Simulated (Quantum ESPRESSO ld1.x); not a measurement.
Species: Fm XXXIV. Configuration: [Kr] 4d10 4f14 5s2 5p5.

All-electron calculation, Dirac Kohn-Sham, PBEsol, spin-unpolarised, spherical densities, point nucleus; open shells are shared between the two j in proportion to 2j + 1. Program: ld1.x of Quantum ESPRESSO 7.5.

Energy parts (hartree):
part                     energy
total                 -34426.05
kinetic                44786.11
electron-nucleus      -88721.84
Hartree                10021.19
exchange-correlation    -511.50

Orbitals (lengths in bohr, moments of r in powers of bohr; r(90%) holds 90 % of the orbital's charge):
| orbital | occ. | eigenvalue (hartree) | r(90%) | small-component weight |
|---|---|---|---|---|
| 1s1/2 | 2 | -5275.48 | 0.0224 | 1.56e-01 |
| 2s1/2 | 2 | -1048.25 | 0.0787 | 3.74e-02 |
| 2p1/2 | 2 | -1014.15 | 0.0677 | 3.75e-02 |
| 2p3/2 | 4 | -798.979 | 0.0828 | 3.05e-02 |
| 3s1/2 | 2 | -298.608 | 0.191 | 1.30e-02 |
| 3p1/2 | 2 | -283.271 | 0.183 | 1.30e-02 |
| 3p3/2 | 4 | -232.452 | 0.211 | 1.09e-02 |
| 3d3/2 | 4 | -209.296 | 0.188 | 1.08e-02 |
| 3d5/2 | 6 | -199.531 | 0.195 | 1.03e-02 |
| 4s1/2 | 2 | -105.512 | 0.396 | 4.95e-03 |
| 4p1/2 | 2 | -98.4528 | 0.397 | 4.84e-03 |
| 4p3/2 | 4 | -84.3909 | 0.448 | 4.05e-03 |
| 4d3/2 | 4 | -73.5181 | 0.448 | 3.85e-03 |
| 4d5/2 | 6 | -70.9918 | 0.462 | 3.67e-03 |
| 4f5/2 | 6 | -56.7243 | 0.448 | 3.35e-03 |
| 4f7/2 | 8 | -56.0048 | 0.455 | 3.27e-03 |
| 5s1/2 | 2 | -49.1155 | 0.743 | 1.98e-03 |
| 5p1/2 | 1.66667 | -46.0312 | 0.759 | 1.91e-03 |
| 5p3/2 | 3.33333 | -41.5426 | 0.835 | 1.67e-03 |

The highest occupied level is 5p3/2 at -1130.4 eV. The density falls to 0.001 e/bohr^3 at r = 1.33 bohr. Summed over all electrons, <r^2> = 6.184 bohr^2, which gives a Langevin (diamagnetic) susceptibility term of -4.9 x 10^-6 cm^3/mol.

Run time: the calculation behind this took 0.73 s (wall time) on one thread (processor not recorded).
